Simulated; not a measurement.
Values are calculated unless marked as measured or tabulated.
Db, 105 electrons, occupied as [Rn] 5f14 6d3 7s2. Level of theory: non-relativistic Kohn-Sham, r2SCAN, spin-unpolarised, spherical densities, point nucleus; meta-GGA in the generalised Kohn-Sham scheme; relativity is left out, which matters for an element this heavy (a radial shooting solver on a logarithmic mesh with Libxc functionals).

Radial electron density D(r) = 4 pi r^2 rho(r):

```
   r/bohr * D(r) (the largest magnitude, 200, reaches the edge; | marks zero)
0.0006567 |*
0.0007769 |*
0.0009117 | *
  0.00107 |  *
 0.001256 |   *
 0.001485 |    *
 0.001743 |     *
 0.002045 |       *
   0.0024 |         *
 0.002839 |            *
 0.003332 |               *
  0.00391 |                   *
 0.004588 |                      *
 0.005428 |                          *
  0.00637 |                              *
 0.007475 |                                 *
 0.008772 |                                    *
  0.01038 |                                     *
  0.01218 |                                    *
  0.01429 |                                   *
  0.01677 |                                  *
  0.01968 |                                  *
  0.02328 |                                     *
  0.02732 |                                         *
  0.03206 |                                               *
  0.03762 |                                                    *
   0.0445 |                                                      *
  0.05222 |                                                    *
  0.06129 |                                                 *
  0.07192 |                                               *
  0.08508 |                                                 *
  0.09984 |                                                     *
   0.1172 |                                                      *
   0.1375 |                                                *
   0.1626 |                                         *
   0.1909 |                                      *
    0.224 |                                         *
   0.2628 |                                          *
   0.3109 |                                  *
   0.3649 |                      *
   0.4282 |               *
   0.5025 |               *
   0.5897 |                 *
   0.6975 |               *
   0.8186 |          *
   0.9606 |       *
    1.127 |    *
    1.333 |   *
    1.565 |  *
    1.836 | *
    2.155 |*
    2.549 |*
    2.992 *
    3.511 *
     4.12 *
    4.873 *
    5.719 *
    6.711 *
    7.876 *
    9.316 *
    10.93 *
    12.83 *
```

D(r) has 5 maxima, at r = 0.0109, 0.0445, 0.110, 0.247, 0.590 bohr, and minima at 0.0180, 0.0713, 0.186, 0.460 bohr, inside which lie 1.88, 11.34, 31.53, 61.85 electrons.

The run behind this took 3.2 s of wall time on one thread (processor not recorded).
